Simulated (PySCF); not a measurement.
# Field gradients at the hydrogen positions

Species: In(SMe2)Me3, C5H15InS.
Geometry (PBE0-D3(BJ)/def2-SVP, Å), atoms numbered from 1 in this order:
```
atom  x, y, z in Å
In1   -0.4545    0.0373   -1.1596
S2    -0.5038    0.0187    1.6422
C3     0.6758    1.3327    2.0104
C4     0.5036   -1.4432    1.9575
H5     1.5869    1.2180    1.4064
H6     0.9216    1.3406    3.0818
H7     0.1862    2.2795    1.7445
H8     1.4171   -1.4271    1.3464
H9     0.7585   -1.5141    3.0246
H10   -0.1038   -2.3127    1.6711
C11    1.7278    0.0669   -1.3495
H12    1.9992   -0.0122   -2.4146
H13    2.2014   -0.7841   -0.8340
H14    2.1697    1.0001   -0.9669
C15   -1.5396    1.9212   -1.3504
H16   -1.9450    2.0382   -2.3676
H17   -0.8836    2.7822   -1.1491
H18   -2.3880    1.9541   -0.6494
C19   -1.4809   -1.8790   -1.3671
H20   -1.9131   -1.9749   -2.3756
H21   -2.3065   -1.9621   -0.6432
H22   -0.7930   -2.7250   -1.2149
```

Level: PBE0/pcSseg-1 (def2-TZVP on In) (PySCF, non-relativistic but for the core potentials past Kr); Q(2H) = 0.00286 b; rigid geometry, the same for H and D, with no vibrational averaging.

Q: Give the electric field gradient Vzz (the principal value of largest size), its asymmetry and the 2H coupling at each hydrogen.

A: 
| atom | bonded to | bond length (Å) | Vzz (au) | η | χzz (kHz) |
| --- | --- | --- | --- | --- | --- |
| H5 | C3 | 1.099 | 0.2871 | 0.04 | 193 |
| H6 | C3 | 1.099 | 0.2911 | 0.04 | 196 |
| H7 | C3 | 1.099 | 0.2905 | 0.06 | 195 |
| H8 | C4 | 1.099 | 0.2877 | 0.04 | 193 |
| H9 | C4 | 1.099 | 0.2909 | 0.04 | 195 |
| H10 | C4 | 1.099 | 0.2903 | 0.06 | 195 |
| H12 | C11 | 1.102 | 0.3033 | 0.05 | 204 |
| H13 | C11 | 1.102 | 0.3049 | 0.06 | 205 |
| H14 | C11 | 1.101 | 0.3052 | 0.06 | 205 |
| H16 | C15 | 1.101 | 0.3042 | 0.05 | 204 |
| H17 | C15 | 1.101 | 0.3047 | 0.05 | 205 |
| H18 | C15 | 1.101 | 0.3038 | 0.05 | 204 |
| H20 | C19 | 1.101 | 0.3041 | 0.05 | 204 |
| H21 | C19 | 1.101 | 0.3039 | 0.05 | 204 |
| H22 | C19 | 1.101 | 0.3047 | 0.06 | 205 |

Isolated species at its PBE0-D3(BJ)/def2-SVP geometry, gas phase. Atoms past krypton carry effective core potentials; spin–orbit coupling is left out. These gradients aren't converged with respect to the basis.

Run time: the PBE0/pcSseg-1 In:def2-TZVP NMR shielding run behind this (22 atoms in its input) took 96 s (wall time) on one thread of Intel Xeon Platinum 8259CL, with a peak memory of 1.2 GiB. The host was shared with other jobs, which can slow a run.
